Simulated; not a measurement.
The numbers below are computed, except where a source is named.
Problem. Species: Fm50+. Configuration: [Kr] 4d10 4f4. Code: a radial shooting solver on a logarithmic mesh with Libxc functionals. Model: Dirac Kohn-Sham, PBE, spin-unpolarised, spherical densities, finite nucleus; open shells fill j = l - 1/2 first; Fermi nuclear charge, rms radius 5.89 fm (estimated from 0.836 A^(1/3) + 0.57 fm).

Spin-orbit splittings of the eigenvalues, e(l+1/2) - e(l-1/2), with zeta = 2 splitting/(2l+1) and mean radii in bohr:

shell  occ.  splitting (eV)  zeta (eV)  <r> j=l-1/2  <r> j=l+1/2
2p        6            5849       3899      0.03950      0.05087
3p        6            1394      929.3       0.1202       0.1400
3d       10           268.7      107.5       0.1201       0.1258
4p        6           428.5      285.7       0.2627       0.2947
4d       10           81.21      32.49       0.2834       0.2919
4f        4               ?          ?       0.2651       0.2690

Estimate the 4f splitting.

Solution. 25.02 eV (zeta = 7.150 eV).

The calculation behind this took 0.12 s on one thread (processor not recorded).
